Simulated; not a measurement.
Isomers of C₂H₇ClSi₂, relaxed with PBE0-D4/def2-TZVP; electronic energies, one conformer each and not always the lowest. Functionals use def2-TZVPP; CBS adds triple-zeta CCSD(T) − MP2 to the MP2 limit of def2-TZVPP and def2-QZVPP.

Q: Order them by energy at frozen-core CCSD(T)/CBS, lowest first. (An estimate is asked.)
A. `C=C(Cl)[SiH2][SiH3]`
B. `ClC1C[SiH2][SiH2]1`
C. `[SiH3]/C=C\[SiH2]Cl`
D. `[SiH3]/C=C(\[SiH3])Cl`
E. `Cl[SiH2][SiH]1CC1`
F. `C=C[SiH2][SiH2]Cl`
G. `[SiH3]C1(Cl)C[SiH2]1`
H. `C[Si@H]1[SiH2][C@H]1Cl`

A: F (0.0 kcal/mol), C (1.1 kcal/mol), E (6.0 kcal/mol), B (28.6 kcal/mol), A (34.1 kcal/mol), D (35.7 kcal/mol), H (42.7 kcal/mol), G (44.2 kcal/mol).

Q: How do PBE-D4, r2SCAN-D4, ωB97M-V, PBE0-D4 place them (kcal/mol, against `C=C[SiH2][SiH2]Cl`)? (Best estimate.)

A: The calculation gave: 
```json
{"isomer": "`ClC1C[SiH2][SiH2]1`", "PBE-D4": "25.0", "r2SCAN-D4": "27.8", "ωB97M-V": "27.1", "PBE0-D4": "24.9"}
{"isomer": "`[SiH3]C1(Cl)C[SiH2]1`", "PBE-D4": "41.9", "r2SCAN-D4": "43.1", "ωB97M-V": "42.1", "PBE0-D4": "42.4"}
{"isomer": "`C[Si@H]1[SiH2][C@H]1Cl`", "PBE-D4": "36.0", "r2SCAN-D4": "40.6", "ωB97M-V": "38.4", "PBE0-D4": "38.2"}
{"isomer": "`C=C(Cl)[SiH2][SiH3]`", "PBE-D4": "31.2", "r2SCAN-D4": "33.1", "ωB97M-V": "34.0", "PBE0-D4": "33.0"}
{"isomer": "`[SiH3]/C=C(\\[SiH3])Cl`", "PBE-D4": "34.9", "r2SCAN-D4": "35.5", "ωB97M-V": "34.9", "PBE0-D4": "36.6"}
{"isomer": "`Cl[SiH2][SiH]1CC1`", "PBE-D4": "2.0", "r2SCAN-D4": "2.6", "ωB97M-V": "4.3", "PBE0-D4": "1.8"}
{"isomer": "`[SiH3]/C=C\\[SiH2]Cl`", "PBE-D4": "3.5", "r2SCAN-D4": "2.1", "ωB97M-V": "0.2", "PBE0-D4": "3.1"}
```

Wall-clock times of runs on species here (12 atoms): PBE-D4/def2-TZVPP single point (8 runs), 1.4 to 3.9 s each; B97M-V/def2-TZVPP single point (2 runs), 11 to 13 s each; MP2/def2-QZVPP single point (8 runs), 12 to 52 s each; PBE0-D4/def2-TZVP vibrational analysis (2 runs), 3.5 to 3.6 min each. They ran on 4 threads of various AMD EPYC, Arm Neoverse and Intel Xeon processors. The hosts were shared, so the times are rough. The program was a development build.
